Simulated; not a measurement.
Species: the uranium ion U12+. Configuration: [Hg].

Calculated with a radial shooting solver on a logarithmic mesh with Libxc functionals: scalar-relativistic Kohn-Sham, PBE, spin-unpolarised, spherical densities, point nucleus.

Energy parts (Ry):
total: -55888.4301
kinetic: 65834.0841
electron-nucleus: -140481.6219
Hartree: 19689.6954
exchange-correlation: -930.5876

Orbitals (lengths in bohr, moments of r in powers of bohr; <r^-3> diverges for s and p1/2):
| orbital | occ. | eigenvalue (Ry) | <r> | <r^-3> | <1/r> |
|---|---|---|---|---|---|
| 1s | 2 | -8547.690 | 0.01363 | - | 123.1 |
| 2s | 2 | -1609.269 | 0.05726 | - | 28.98 |
| 2p | 6 | -1338.281 | 0.05340 | 47540 | 24.15 |
| 3s | 2 | -416.5019 | 0.1478 | - | 10.68 |
| 3p | 6 | -341.3164 | 0.1521 | 11530 | 9.320 |
| 3d | 10 | -276.3432 | 0.1383 | 1281 | 8.647 |
| 4s | 2 | -116.1839 | 0.3199 | - | 4.659 |
| 4p | 6 | -91.62105 | 0.3447 | 3036 | 4.096 |
| 4d | 10 | -66.98561 | 0.3576 | 307.4 | 3.701 |
| 4f | 14 | -40.89161 | 0.3537 | 68.75 | 3.359 |
| 5s | 2 | -36.02253 | 0.6626 | - | 2.112 |
| 5p | 6 | -28.33772 | 0.7416 | 736.0 | 1.832 |
| 5d | 10 | -20.17050 | 0.8516 | 63.50 | 1.551 |
| 6s | 2 | -15.12422 | 1.303 | - | 1.030 |

The highest occupied level is 6s at -205.78 eV. The density falls to 0.001 e/bohr^3 at r = 2.40 bohr. Summed over all electrons, <r^2> = 21.63 bohr^2, which gives a Langevin (diamagnetic) susceptibility term of -17.1 x 10^-6 cm^3/mol.

Time and hardware: the run behind this needed 0.18 s (wall time) on one thread (processor not recorded).
